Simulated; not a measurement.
Input:

Input:
```yaml
crystal:
  periodic: [false, false, false]
  atoms:
    - {symbol: Os, position_ang: [-0.00000000, -0.00000000, -0.12166920]}
    - {symbol: C, position_ang: [0.00000000, 0.00000000, 1.54114318]}
basis:
  gaussian:
    orbitals: def2-TZVP
hamiltonian:
  xc: {name: PBE}
magnetization: {spin_polarized: true, initial_magnetization: 2}
relax: {f_tol: 0.003, max_steps: 100}
```

### Question
Predict the final energy.

### Answer
-128.65909 Eh (PBE/def2-TZVP). The basis has 71 functions.

The spin state was set by rule; other spins were not relaxed.
